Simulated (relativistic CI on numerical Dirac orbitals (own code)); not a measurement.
# Calculated levels, Fr XLV

Method of calculation: Dirac-Coulomb-Breit CI, KLI orbitals optimised for each configuration, a model potential for QED, unscaled Slater integrals (own radial code, finite nucleus).

CI space (outside the closed core [Ar] 3d10): 4s2.4p6.4d7, 4s2.4p6.4d6.4f, 4s2.4p5.4d8, 4s.4p6.4d8, 4s2.4p5.4d7.4f, 4s.4p6.4d7.4f, 4s2.4p6.4d6.5s, 4s2.4p6.4d5.4f.5s, 4s2.4p6.4d6.5p, 4s2.4p5.4d7.5s, 4s2.4p6.4d6.5f, 4p6.4d8.4f, 4s2.4p6.4d5.5s.5p, 4s.4p6.4d7.5s, 4s2.4p6.4d6.6s, 4p6.4d9, 4p5.4d10, 4p5.4d9.4f, 4s2.4p6.4d5.5s2, 4s2.4p6.4d4.4f.5s2, 4s2.4p5.4d5.4f.5s2, 4s.4p6.4d5.4f.5s2, 4p6.4d8.5s, 4p5.4d9.5s, 4p5.4d8.4f.5s, 4p6.4d7.5s2, 4p6.4d6.4f.5s2, 4p5.4d8.5s2, 4p5.4d7.4f.5s2. Double excitations out of closed p, d and f shells are left out; levels of such configurations are missing from the list, as are those of other unlisted configurations, and high levels can miss mixing partners.

The lowest level is 4s2.4p6.4d7 4F_9/2, with 56 % of that term; Hund's rules for 4s2.4p6.4d7 give 4F with J = 9/2, in agreement.

| No. | Configuration | Term | J | E (eV) | % | Lifetime (s) |
| --- | --- | --- | --- | --- | --- | --- |
| 1 | 4s2.4p6.4d7 | 4F | 9/2 | 0.000 | 56 |  |
| 2 | 4s2.4p6.4d7 | 2P | 3/2 | 6.604 | 49 |  |
| 3 | 4s2.4p6.4d7 | 2D | 5/2 | 10.905 | 50 | 1.57e-01 |
| 4 | 4s2.4p6.4d7 | 4F | 7/2 | 39.712 | 84 | 1.18e-06 |
| 5 | 4s2.4p6.4d7 | 4F | 9/2 | 43.302 | 37 | 2.01e-06 |
| 6 | 4s2.4p6.4d7 | 4P | 3/2 | 44.981 | 36 | 1.34e-06 |
| 7 | 4s2.4p6.4d7 | 4P | 5/2 | 45.927 | 57 | 2.31e-06 |
| 8 | 4s2.4p6.4d7 | 4P | 1/2 | 46.787 | 50 | 1.73e-06 |
| 9 | 4s2.4p6.4d7 | 2H | 11/2 | 47.589 | 99 | 2.31e-05 |
| 10 | 4s2.4p6.4d7 | 2F | 7/2 | 51.281 | 56 | 9.41e-06 |
| 11 | 4s2.4p6.4d7 | 2F | 5/2 | 53.374 | 60 | 4.85e-06 |
| 12 | 4s2.4p6.4d7 | 2D | 3/2 | 63.531 | 88 | 2.99e-06 |
| 13 | 4s2.4p6.4d7 | 4F | 5/2 | 83.508 | 64 | 6.21e-07 |
| 14 | 4s2.4p6.4d7 | 4P | 3/2 | 85.422 | 37 | 7.69e-07 |
| 15 | 4s2.4p6.4d7 | 2H | 9/2 | 88.064 | 57 | 1.18e-06 |
| 16 | 4s2.4p6.4d7 | 2P | 1/2 | 88.505 | 50 | 9.95e-07 |
| 17 | 4s2.4p6.4d7 | 2G | 7/2 | 89.612 | 44 | 1.16e-06 |
| 18 | 4s2.4p6.4d7 | 2D | 5/2 | 102.697 | 68 | 8.89e-07 |
| 19 | 4s2.4p6.4d7 | 2D | 3/2 | 130.960 | 52 | 4.48e-07 |
| 20 | 4d6(3F).4f | 4G° | 9/2 | 254.518 | 19 | 4.16e-10 |
| 21 | 4d6(3F).4f | 4F° | 7/2 | 256.831 | 17 | 1.74e-10 |
| 22 | 4d6(3F).4f | 4H° | 11/2 | 258.007 | 22 | 1.21e-09 |
| 23 | 4p5.4d8(3F) | 4G° | 11/2 | 259.067 | 83 | 6.40e-11 |
| 24 | 4p5.4d8(3F) | 2D° | 5/2 | 259.079 | 15 | 1.31e-10 |
| 25 | 4d6(3P).4f | 4D° | 1/2 | 259.661 | 38 | 7.89e-11 |
| 26 | 4d6(3P).4f | 4D° | 3/2 | 260.694 | 28 | 5.44e-10 |
| 27 | 4p5.4d8(3F) | 4F° | 9/2 | 261.389 | 34 | 2.08e-11 |
| 28 | 4d6(3F).4f | 4P° | 3/2 | 262.121 | 17 | 1.19e-10 |
| 29 | 4p5.4d8(1D) | 2D° | 5/2 | 262.202 | 26 | 4.57e-11 |
| 30 | 4d6(3P).4f | 4F° | 5/2 | 262.863 | 22 | 1.35e-10 |
| 31 | 4d6(3F).4f | 4H° | 13/2 | 262.990 | 23 | 3.23e-07 |
| 32 | 4d6(3P).4f | 4D° | 1/2 | 264.141 | 23 | 2.07e-11 |
| 33 | 4p5.4d8(1D) | 2F° | 7/2 | 264.174 | 40 | 6.34e-11 |
| 34 | 4d6(3P).4f | 2G° | 9/2 | 265.666 | 21 | 1.34e-10 |
| 35 | 4d6(3P).4f | 4F° | 7/2 | 266.895 | 21 | 2.06e-10 |
| 36 | 4s2.4p6.4d6.4f | 2F° | 7/2 | 270.318 | 16 | 2.37e-11 |
| 37 | 4d6(3F).4f | 4H° | 13/2 | 271.311 | 34 | 1.17e-06 |
| 38 | 4d6(3P).4f | 2D° | 3/2 | 272.135 | 23 | 2.44e-11 |
| 39 | 4d6(3F).4f | 4I° | 15/2 | 273.335 | 41 | 1.31e-04 |
| 40 | 4d6(1S).4f | 2F° | 5/2 | 275.184 | 29 | 6.17e-11 |
| 41 | 4p5.4d8(3P) | 4D° | 7/2 | 276.555 | 19 | 4.26e-12 |
| 42 | 4d6(3P).4f | 4G° | 11/2 | 277.578 | 37 | 1.58e-09 |
| 43 | 4d6(3P).4f | 4F° | 9/2 | 278.288 | 34 | 2.21e-10 |
| 44 | 4p5.4d8(3F) | 2D° | 5/2 | 278.974 | 34 | 1.85e-11 |
| 45 | 4d6(3F).4f | 2G° | 9/2 | 279.324 | 17 | 4.79e-12 |

Energies count from the lowest computed level; ° marks odd parity; lifetimes are radiative, by E1, M1, E2, M2, E3 decay to levels of this space only; some are left blank where a channel outside the calculation adds to the decay or the decay crosses a small, uncertain gap. Percentages are summed over parent terms; the parents shown are those of the largest component, closed shells are left out there.

The mean weight of the leading LS term, summed over parents, in these 45 levels is 41 %, and that of the leading jj configuration (from the same eigenvectors) 84 %, so jj coupling describes them better and the LS labels are nominal.

At this charge energies of transitions that change n are usually good to better than 1 %, and those within a shell (Δn = 0) to a few per cent.

LS names give the leading component of a level, which can be under half, so a name can repeat, a term be missing and a line seem to break the LS rules.

Timing: the calculation behind this took 17 s of wall time on one thread of Intel Xeon Platinum 8375C (Ice Lake). The host was shared with other jobs, which can slow a run.
